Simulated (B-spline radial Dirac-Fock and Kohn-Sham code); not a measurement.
Np²⁺: photoemission with 88.8 eV photons

System: the Np²⁺ ion, configuration 1s2 2s2 2p6 3s2 3p6 3d10 4s2 4p6 4d10 4f14 5s2 5p6 5d10 5f5 6s2 6p6.

Level of theory: the independent-particle Dirac-Slater model, thresholds from Dirac-Fock; a radial B-spline solver. The asymmetry parameter β is from the dipole term alone. Kinetic energies are from the vacuum level. Open shells are spread statistically over j, without multiplet splitting.

The last column is dσ/dΩ = σ/(4π) · [1 − (β/2) P₂(cos θ)] at θ = 0° from the beam of unpolarised light.

```tsv
subshell	electrons	binding (eV)	kinetic (eV)	σ (kb)	β	dσ/dΩ (kb/sr)
5f5/2	2.14	17.76	71.04	2360	0.50	141
5f7/2	2.86	16.92	71.88	2920	0.53	171
6s	2	67.98	20.82	90.2	-0.86	10.3
6p1/2	2	46.39	42.41	425	1.67	5.61
6p3/2	4	36.75	52.05	321	0.49	19.3
```

Branching ratios of the spin-orbit partners (statistical value in brackets): 5f 1.24 (1.33), 6p 0.76 (2.00).

At such low photon energies correlation between channels can change these cross sections by tens of per cent.

Values without a named source are computed, but for edge energies of neutral atoms, which are taken from tables.
